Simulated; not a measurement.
Values are calculated unless marked as measured or tabulated.
The berkelium ion Bk61+, 36 electrons, occupied as [Kr].

Code: a radial shooting solver on a logarithmic mesh with Libxc functionals. Model: non-relativistic Kohn-Sham, TPSS, spin-polarised, spherical densities, point nucleus; meta-GGA in the generalised Kohn-Sham scheme; relativity is left out, which matters for an element this heavy.

Energy parts (eV):
| part | energy |
|---|---|
| total | -708798.90 |
| kinetic | 708742.53 |
| electron-nucleus | -1531671.33 |
| Hartree | 123045.90 |
| exchange-correlation | -8916.00 |

Orbitals (lengths in bohr, moments of r in powers of bohr; r(max) is where P^2 peaks):
orbital	occ.	eigenvalue (eV)	r(max)
1s	2	-115775.1	0.01035
2s	2	-23228.86	0.05585
2p	6	-22630.43	0.04321
3s	2	-8425.203	0.1490
3p	6	-8142.982	0.1393
3d	10	-7630.650	0.1082
4s	2	-4203.507	0.3031
4p	6	-4072.868	0.2972

The highest occupied level is 4p at -4072.9 eV. Summed over all electrons, <r^2> = 1.248 bohr^2, which gives a Langevin (diamagnetic) susceptibility term of -0.989 x 10^-6 cm^3/mol.

The calculation behind this needed 0.16 s of wall time on one thread (processor not recorded).
